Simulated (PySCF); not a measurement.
Spectrum to structure. The calculation used TDDFT PBE0/def2-SVPD, vertical, gas phase, core orbitals frozen in the response in PySCF 2.14.0, density-fitted response routines. Geometries: GFN2-xTB, one conformer each.

```
state  E (eV)  λ (nm)       f
   S1    5.83   212.8  0.0014
   S2    6.42   193.3   0.020
   S3    6.57   188.6   0.015
   S4    6.76   183.5  0.0034
   S5    6.81   182.0   0.031
   S6    6.89   179.9  0.0041
```

Question: Which candidate is it? All have the formula C6H9NO.
A. `CC#CCNC(C)=O`
B. `C=C/N=C\CC(C)=O`
C. `C=C(C)C(=C)C(N)=O`
D. `C=CCC(=C)NC=O`

Answer: A. Its S1, at 5.83 eV, is the highest among the candidates; the nearest of the others has S1 at 5.31 eV. S1 is HOMO→LUMO+1 (47%), HOMO-1→LUMO+1 (35%). Löwdin shares by element: HOMO oxygen 33%, carbon 33% or more, nitrogen 12% (atoms not listed hold the other 23%); LUMO carbon 33% or more, hydrogen 13% or more (atoms not listed hold the other 54%). At the same level the other candidates give, for their lowest levels:
- `C=C/N=C\CC(C)=O`: 4.10 eV (f 0.042); 4.41 eV (f 0.005); 5.32 eV (f 0.018); 5.96 eV (f 0.067); 6.14 eV (f 0.048); T1 3.34 eV; HOMO -6.74, LUMO -1.29 eV
- `C=CCC(=C)NC=O`: 5.31 eV (f 0.009); 5.73 eV (f 0.282); 5.96 eV (f 0.008); 6.03 eV (f 0.037); 6.10 eV (f 0.088); T1 3.76 eV; HOMO -6.83, LUMO -0.57 eV
- `C=C(C)C(=C)C(N)=O`: 4.64 eV (f 0.002); 5.38 eV (f 0.223); 5.63 eV (f 0.028); 5.73 eV (f 0.000); 6.14 eV (f 0.082); T1 3.29 eV; HOMO -7.15, LUMO -1.26 eV

The values belong to the conformer `[CH3:1][C:2]#[C:3][CH2:4][NH:5][C:6]([CH3:7])=[O:8]`: C3–C4–N5–C6 -121°, C4–N5–C6–C7 177°.
Triplets come from the Tamm–Dancoff approximation.

Time and hardware: 4 timed runs behind this (TDDFT PBE0/def2-SVPD; inputs of 17 atoms) needed 41 to 76 s of wall time each, on one thread of Arm Neoverse N1 or Arm Neoverse V1 (where recorded). Some hosts were shared with other jobs.
